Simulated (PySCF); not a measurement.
## A run with a changed setting

The sound run of [Ce(C4H4)H2]− (singlet in the valence; each metal's 4f electrons, 1 of them, lie in its core potential, out of spins and levels) uses PySCF 2.14.0, RKS PBE0, Ce lcecp-1-SVP with ECP47, C def2-SVP, H def2-SVP; non-relativistic Hamiltonian with scalar-relativistic core potentials where named; density fitting; no spin-orbit coupling, grid (50, 194), threshold 1e-8 and 55 cycles at the relaxed geometry:
```xyz
11

Ce   -0.1580    0.0000   -0.6595
C     0.7592    0.7052    1.8435
C    -0.6982    0.7457    1.7064
C    -0.6982   -0.7457    1.7064
C     0.7592   -0.7052    1.8435
H     1.5537    1.4576    1.7782
H    -1.4399    1.4447    2.1063
H    -1.4399   -1.4447    2.1063
H     1.5537   -1.4576    1.7782
H     1.9501    0.0000   -1.3986
H    -1.7673    0.0000   -2.3070
```
This run, with dm0 from free metal ions and neutral atoms, differs:

```python
mol = gto.M(atom='''
Ce    -0.15801    -0.00000    -0.65951
C      0.75922     0.70518     1.84354
C     -0.69819     0.74570     1.70639
C     -0.69819    -0.74570     1.70639
C      0.75922    -0.70518     1.84354
H      1.55373     1.45757     1.77823
H     -1.43993     1.44466     2.10627
H     -0.46201    -0.34260    -0.00361
H      1.55373    -1.45757     1.77823
H      1.95006    -0.00000    -1.39865
H     -1.76729     0.00000    -2.30701''',
    basis={'Ce': 'lcecp-1-SVP', 'C': 'def2-SVP', 'H': 'def2-SVP'},
    ecp={'Ce': 'lcecp-1-SVP'},
    charge=-1, spin=0)
mf = dft.RKS(mol, xc='PBE0')
mf.grids.atom_grid = (50, 194)  # f atoms: unpruned, at least (60, 302)
mf = mf.density_fit()  # fitting sets: Ce AutoAux, C def2-universal-JKFIT, H def2-universal-JKFIT
mf.conv_tol = 1e-08; mf.max_cycle = 82
mf.kernel(dm0)
mf.nuc_grad_method().kernel()
```

What was changed, and how did it end?

One atom was put far too close to the first. It converged in 16 cycles, 43.439 eV from the sound run, largest force component 140.28 eV/Å. The cycle limit differs too. These settings are unsound on purpose: the numbers aren't the compound's.
```
init E= -192.819585164991
cycle= 1 E= -178.89395081184  delta_E= 13.9  |g|= 4.14  |ddm|= 7.27
cycle= 2 E= -133.913123375158  delta_E=   45  |g|= 9.44  |ddm|= 14.3
cycle= 3 E= -181.865101342806  delta_E=  -48  |g|= 2.79  |ddm|= 15.3
cycle= 4 E= -185.794587180073  delta_E= -3.93  |g|=  1.1  |ddm|= 10.2
cycle= 5 E= -186.178212423167  delta_E= -0.384  |g|= 0.576  |ddm|= 2.99
...
cycle= 14 E= -186.277133230079  delta_E= -2.32e-07  |g|= 0.000213  |ddm|= 0.00177
cycle= 15 E= -186.277133280628  delta_E= -5.05e-08  |g|= 6.94e-05  |ddm|= 0.00143
cycle= 16 E= -186.277133284281  delta_E= -3.65e-09  |g|= 2.44e-05  |ddm|= 0.000379
Extra cycle  E= -186.277133283759  delta_E= 5.22e-10  |g|= 4.91e-05  |ddm|= 0.000123
converged SCF energy = -186.277133283759
```

Run from Python with OMP_NUM_THREADS=2; the lines above give its settings.
It took 7.4 s on 2 threads of Arm Neoverse V1, with other jobs on the host.

An lcecp potential fixes the number of 4f electrons, so in runs with it no electron can move into or out of that shell.
